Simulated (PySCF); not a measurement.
Order these species by their calculated properties.

Species are written as SMILES; each is one conformer at its optimised geometry, gas phase, non-relativistic unless stated. Electronic properties by PySCF.

The conformers computed, where there is a choice (atom-mapped SMILES and torsion angles):
- `[H]/[C:1]=[CH:2]\[CH2:3][S:4](=[O:5])(=[O:6])[CH:7]=[CH2:8]`: C1–C2–C3–S4 115°, C2–C3–S4–O5 -173°, C3–S4–C7–C8 -105°
- `[CH3:1][CH2:2][CH2:3][Si@H:4]1[NH:5][Si@H:6]([O:7][CH3:8])[NH:9]1`: C1–C2–C3–Si4 179°, C2–C3–Si4–N5 71°, N5–Si6–O7–C8 173°
- `[CH3:1][C@@H:2]1[CH2:3][CH2:4][C@@H:5]1[NH:6][SiH2:7][F:8]`: C4–C5–N6–Si7 161°, C5–N6–Si7–F8 -49°
- `[CH2:1]=[CH:2][Si@:3]([NH2:4])([O:5][SiH3:6])[N:7]([CH3:8])[CH3:9]`: C1–C2–Si3–N4 -15°, C2–Si3–O5–Si6 -64°, C2–Si3–N7–C8 163°, H–N4–Si3–C2 -77°, H–N4–Si3–C2 61°
- `[CH3:1][CH:2]([CH3:3])[O:4][Si:5]1([CH3:6])[NH:7][SiH2:8][NH:9]1`: C1–C2–O4–Si5 70°, C2–O4–Si5–C6 36°
- `[CH3:1][CH2:2][CH2:3][Si@H:4]1[NH:5][Si@@H:6]([O:7][CH3:8])[NH:9]1`: C1–C2–C3–Si4 178°, C2–C3–Si4–N5 77°, N5–Si6–O7–C8 -95°

The conformers of `FC[C@@H]1C=CCC[C@@H]1F`, `CC1=C[C@@H](F)CC[C@H]1F` and `C=N[C@@H](C)[Si@](C)(O)[SiH2]N` aren't listed.

Question: Rank by smallest rotational constant, highest first (GFN2-xTB).
A. `[H]/[C]=C\CS(=O)(=O)C=C` [radical]
B. `C=C[Si@](N)(O[SiH3])N(C)C`
C. `CCC[Si@H]1N[Si@H](OC)N1`
D. `C[C@@H]1CC[C@@H]1N[SiH2]F`

Answer: A (1.196 GHz), D (0.840 GHz), B (0.702 GHz), C (0.440 GHz).

Question: Rank by dipole moment, lowest first (PBE0/pcSseg-1 at GFN2-xTB geometries).
A. `CCC[Si@H]1N[Si@@H](OC)N1`
B. `CC(C)O[Si]1(C)N[SiH2]N1`
C. `C=C[Si@](N)(O[SiH3])N(C)C`
D. `C[C@@H]1CC[C@@H]1N[SiH2]F`

Answer: A (1.04 D), C (1.30 D), B (1.60 D), D (2.36 D).

Q: By how much do the two ends of that ranking differ?

A: By 1.32 D, between `C[C@@H]1CC[C@@H]1N[SiH2]F` and `CCC[Si@H]1N[Si@@H](OC)N1`.

Question: Rank by HOMO energy, highest first (PBE0/pcSseg-1 at GFN2-xTB geometries).
A. `[C@H]1(CC[C@@H]1N[SiH2]F)C`
B. `C=C[Si@](N)(O[SiH3])N(C)C`
C. `FC[C@@H]1C=CCC[C@@H]1F`
D. `F[C@H]1C(=C[C@H](CC1)F)C`
E. `CCC[Si@H]1N[Si@H](OC)N1`

Answer: B (-6.23 eV), E (-6.76 eV), A (-6.90 eV), C (-7.29 eV), D (-7.59 eV).

Q: By how much do the two ends of that ranking differ?

A: By 1.36 eV, between `C=C[Si@](N)(O[SiH3])N(C)C` and `CC1=C[C@@H](F)CC[C@H]1F`.

Question: Rank by HOMO–LUMO gap, highest first (PBE0/pcSseg-1 at GFN2-xTB geometries).
A. `[Si@H]1(OC)N[Si@H](CCC)N1`
B. `C=C[Si@@](O[SiH3])(N)N(C)C`
C. `[C@@H]1(C)CC[C@@H]1N[SiH2]F`
D. `O([Si]1(C)N[SiH2]N1)C(C)C`
E. `C=N[C@@H](C)[Si@](C)(O)[SiH2]N`

Answer: C (7.57 eV), A (7.38 eV), D (7.18 eV), E (6.51 eV), B (6.03 eV).

Timing: 9 timed runs behind this (inputs of 15 to 23 atoms) took 39 s to 2.1 min of wall time each (median 1.7 min), on one thread of various Arm Neoverse processors. The hosts were shared with other jobs.
